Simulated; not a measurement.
`OBNCS` + `O[SiH3]` → `[SiH3]OCS` + `NBO`  (substitution at a C–N bond)

Isolated molecules relaxed with PBE0-D4/def2-TZVP; ΔE leaves out vibrations. CCSD(T)/CBS adds triple-zeta CCSD(T) − MP2 to the extrapolated MP2 energy (def2 sets, frozen cores). This one scheme is used for every species. Functionals use def2-TZVPP. One conformer a species, not always the lowest.

```json
{"species": "`OBNCS`", "r2SCAN energy (Eh)": "-594.77476"}
{"species": "`O[SiH3]`", "r2SCAN energy (Eh)": "-367.13098"}
{"species": "`[SiH3]OCS`", "r2SCAN energy (Eh)": "-804.59272"}
{"species": "`NBO`", "r2SCAN energy (Eh)": "-157.30807"}
```

Problem. Work out ΔE.

Solution. ΔE = (-804.59272) + (-157.30807) − (-594.77476) − (-367.13098) = 0.00495 Eh = +13.0 kJ/mol. CCSD(T)/CBS gives +16.2 kJ/mol.

Largest T1 diagnostic among the species: 0.012.

In def2-TZVPP, CCSD(T) changes the Hartree–Fock value by +14.9 kJ/mol (the triples alone add +2.3 kJ/mol) and MP2 changes it by +18.1 kJ/mol. The D4 term adds +4.2 kJ/mol with B3LYP and +2.1 kJ/mol with PBE0; it sums over pairs of atoms, weighted by their polarisabilities, and B3LYP, whose exchange is more repulsive, gets the larger term.

B3LYP here is the variant with VWN-RPA as its local correlation; programs differ in this.

Wall times of runs on species here (6 to 11 atoms): PBE0-D4/def2-TZVPP single point (4 runs), 1 to 2.6 s each on 2 to 4 threads; PBE0-D4/def2-TZVP vibrational analysis (3 runs), 22 to 97 s each on 2 threads. They ran on Arm Neoverse V2 or Intel Xeon Platinum 8581C (where recorded). Some hosts were shared with other jobs. The program was a development build.
